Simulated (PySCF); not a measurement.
Al(H)2(Me)(PH3) (CH8AlP), SMILES P.[CH3][AlH2] (of its parts, which are bonded in the computed structure), neutral, multiplicity 1. Atoms are numbered in the order given.

```xyz
11

Al     0.7816    -0.8364     0.0000
H      1.5957    -0.6751     1.3674
H      1.5957    -0.6751    -1.3674
C     -0.9007    -1.8787     0.0000
H     -0.6720    -2.9600     0.0000
H     -1.5219    -1.6897    -0.8924
H     -1.5219    -1.6897     0.8924
P     -0.1924     1.5508     0.0000
H     -1.0251     1.9613     1.0732
H     -1.0251     1.9613    -1.0732
H      0.7035     2.6503     0.0000
```
Charge 0, spin multiplicity 1.

Geometry optimised at B3LYP-D3(BJ)/def2-SVP.

Method: HF/def2-TZVPD (PySCF).

Mulliken values depend strongly on the basis, most of all with diffuse functions as here. ESP charges are fitted to the potential on shells at 1.4 to 2.0 van der Waals radii. Atomic charges (e):

```json
[
 {"atom": "Al1", "IAO": "[?]", "ESP fit": "0.83", "Mulliken": "0.48", "meta-Löwdin": "0.48"},
 {"atom": "H2", "IAO": "[?]", "ESP fit": "-0.37", "Mulliken": "-0.21", "meta-Löwdin": "-0.22"},
 {"atom": "H3", "IAO": "[?]", "ESP fit": "-0.37", "Mulliken": "-0.21", "meta-Löwdin": "-0.22"},
 {"atom": "C4", "IAO": "-0.78", "ESP fit": "-0.64", "Mulliken": "-0.68", "meta-Löwdin": "-0.62"},
 {"atom": "H5", "IAO": "[?]", "ESP fit": "0.12", "Mulliken": "0.13", "meta-Löwdin": "0.10"},
 {"atom": "H6", "IAO": "[?]", "ESP fit": "0.10", "Mulliken": "0.15", "meta-Löwdin": "0.09"},
 {"atom": "H7", "IAO": "[?]", "ESP fit": "0.10", "Mulliken": "0.15", "meta-Löwdin": "0.09"},
 {"atom": "P8", "IAO": "0.39", "ESP fit": "0.07", "Mulliken": "-0.30", "meta-Löwdin": "0.31"},
 {"atom": "H9", "IAO": "-0.03", "ESP fit": "0.05", "Mulliken": "0.17", "meta-Löwdin": "0.00"},
 {"atom": "H10", "IAO": "-0.03", "ESP fit": "0.05", "Mulliken": "0.17", "meta-Löwdin": "0.00"},
 {"atom": "H11", "IAO": "-0.03", "ESP fit": "0.05", "Mulliken": "0.16", "meta-Löwdin": "0.00"}
]
```

Complete the blanks. (The exact figures need the calculation; the answer reports its results.)


- Al1, IAO: 0.67
- H2, IAO: -0.28
- H3, IAO: -0.28
- H5, IAO: 0.12
- H6, IAO: 0.12
- H7, IAO: 0.12
